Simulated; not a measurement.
The numbers below are computed, except where a source is named.
Species: Ca V. Configuration: [Ne] 3s2 3p4.

Code: a radial shooting solver on a logarithmic mesh with Libxc functionals. Model: Dirac Kohn-Sham, BLYP, spin-unpolarised, spherical densities, finite nucleus; open shells fill j = l - 1/2 first; Fermi nuclear charge, rms radius 3.4776 fm.

Energy parts (eV):
part                      energy
total                 -18381.913
kinetic                18530.607
electron-nucleus      -42799.471
Hartree                 6829.463
exchange-correlation    -942.513

Orbitals (lengths in bohr, moments of r in powers of bohr; <r^-3> diverges for s and p1/2):
| orbital | occ. | eigenvalue (eV) | <r^-3> | <r^4> | <r^2> | small-component weight |
|---|---|---|---|---|---|---|
| 1s1/2 | 2 | -4010.561 | - | 0.0001624 | 0.007941 | 5.11e-03 |
| 2s1/2 | 2 | -471.8950 | - | 0.04352 | 0.1567 | 8.59e-04 |
| 2p1/2 | 2 | -395.2303 | - | 0.03570 | 0.1310 | 8.39e-04 |
| 2p3/2 | 4 | -391.5188 | 185.3 | 0.03666 | 0.1329 | 8.31e-04 |
| 3s1/2 | 2 | -97.2830 | - | 2.961 | 1.377 | 1.87e-04 |
| 3p1/2 | 2 | -77.5361 | - | 3.978 | 1.557 | 1.65e-04 |
| 3p3/2 | 2 | -77.0684 | 23.48 | 4.055 | 1.573 | 1.64e-04 |

The highest occupied level is 3p3/2 at -77.068 eV. The electron density at the nucleus is 6173 e/bohr^3. For comparison, the ionisation energy in NIST's Atomic Spectra Database is 84.3 eV (semi-empirical). In exact Kohn-Sham theory the highest level is minus the ionisation energy, but local and semilocal functionals leave it too shallow, through self-interaction and a potential that decays too fast; potentials with the right tail come closer.

Beside tabulated values, note that spin-unpolarised runs miss the spin-polarisation part of the exchange energy of open shells.

Cost: the run behind this needed 0.09 s on one thread (processor not recorded).
